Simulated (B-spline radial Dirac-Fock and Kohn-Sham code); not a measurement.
# Scattering functions of Po³³⁺

System: the Po³³⁺ ion in the configuration [Kr] 4d10 4f5.

The computed values come from a radial atomic solver: configuration-average Dirac-Fock orbitals. f₀ is the Fourier transform of the spherical electron density, S the Waller-Hartree incoherent function, and s = sin θ/λ.

```
s (Å⁻¹)      f₀       S
      0  51.000   0.000
   0.05  50.923   0.059
    0.1  50.691   0.233
   0.15  50.309   0.520
    0.2  49.782   0.914
   0.25  49.117   1.406
    0.3  48.322   1.989
   0.35  47.408   2.651
    0.4  46.388   3.381
   0.45  45.273   4.167
    0.5  44.077   4.999
    0.6  41.499   6.754
    0.7  38.766   8.567
    0.8  35.984  10.376
    0.9  33.249  12.140
      1  30.637  13.834
    1.1  28.206  15.449
    1.2  25.996  16.985
    1.4  22.293  19.836
    1.6  19.510  22.431
    1.8  17.473  24.795
      2  15.961  26.935
    2.5  13.268  31.328
      3  11.004  34.570
    3.5   8.965  37.031
      4   7.343  38.987
      5   5.444  41.943
      6   4.561  44.061
```

f₀ starts at the number of electrons, 51, and has fallen to half at s ≈ 1.23 Å⁻¹. The sum of ⟨r²⟩ over the electrons is 4.209 bohr².
